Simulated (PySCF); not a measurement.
Gas-phase XPS of chlorodimethylsilane, computed

Chlorodimethylsilane, C₂H₇ClSi.
Bonds: C1–Si2, Si2–C3, Si2–Cl4. Hydrogens: H5, H6, H7 on C1; H8 on Si2; H9, H10, H11 on C3.

Method: PySCF, delta-SCF UKS SCAN, pcX-2 on the ionised atom, pcseg-1 elsewhere, spin-free X2C. Vertical ΔSCF values, vacuum level as zero.

Question: Give the core binding energies atom by atom.

Answer: 
| atom(s) | bonded to | level | binding energy (eV) | 2p1/2 (eV) | count |
| --- | --- | --- | --- | --- | --- |
| Si2 | Cl, 2 C and H | Si 2p3/2 | 107.33 | 107.95 | 1 |
| Cl4 | Si | Cl 2p3/2 | 205.78 | 207.43 | 1 |
| C1/C3 | 3 H and Si | C 1s | 290.32 | – | 2 |
| Si2 | Cl, 2 C and H | Si 1s | 1847.22 | – | 1 |
| Cl4 | Si | Cl 1s | 2828.36 | – | 1 |

Question: Which photon energy gives electrons from Cl 1s of Cl4 a kinetic energy of 150 eV, and what is their de Broglie wavelength?

Answer: hν = 2828.36 + 150 = 2978.36 eV, recoil neglected; λ = 12.264 Å/√(E/eV) = 1.00 Å.

Atoms equivalent by their bonding share one computed value, that of the first of them. The 2p values aren't plain energy differences: one relaxed spin-free 2p hole is combined with a matrix within the shell (ground-state 2p orbital-energy differences and spin–orbit coupling). 2p3/2, the mean of its two sublevels, lies a third of the splitting below the shell's mean and 2p1/2 two thirds above it; the statistical areas are 2:1. 2p1/2 minus 2p3/2 (ligand field included): Si 0.63 eV, Cl 1.65 eV. Isolated species at its GFN2-xTB geometry, gas phase.

Timing: the PySCF run behind this (11 atoms in its input) needed 32 s of wall time on one thread (processor not recorded).
